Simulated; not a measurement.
A structure relaxed at PBE0-D4/def2-SVP, charge 0, singlet:

Cartesian coordinates in Å:
```
Ti -0.261 0.289 0.284
H -1.163 1.346 1.288
C -0.371 -1.594 1.060
H -0.817 -1.458 2.064
H 0.620 -2.067 1.166
H -1.030 -2.243 0.458
C 1.675 0.937 0.257
H 1.632 2.029 0.429
H 2.173 0.741 -0.708
H 2.250 0.466 1.073
C -1.050 0.360 -1.596
H -0.419 0.968 -2.267
H -2.029 0.863 -1.470
H -1.210 -0.637 -2.038
```

Give its formula, name or SMILES.

TiHMe3 (C₃H₁₀Ti).

Summarise the bond lengths by kind (pairs closer than 1.2 times the sum of covalent radii, bridged metal pairs left out).

3 × C–Ti 2.04 Å; 9 × C–H 1.10 to 1.11 Å; 1 × H–Ti 1.71 Å. The metal has 4 neighbours: H 1.71 Å, C 2.04 Å, C 2.04 Å, C 2.04 Å.

Time and hardware: the PBE0-D4/def2-SVP relaxation behind this (14 atoms in its input) needed 49 s on 4 threads of Arm Neoverse V1. The host was shared, and the program was a development build.
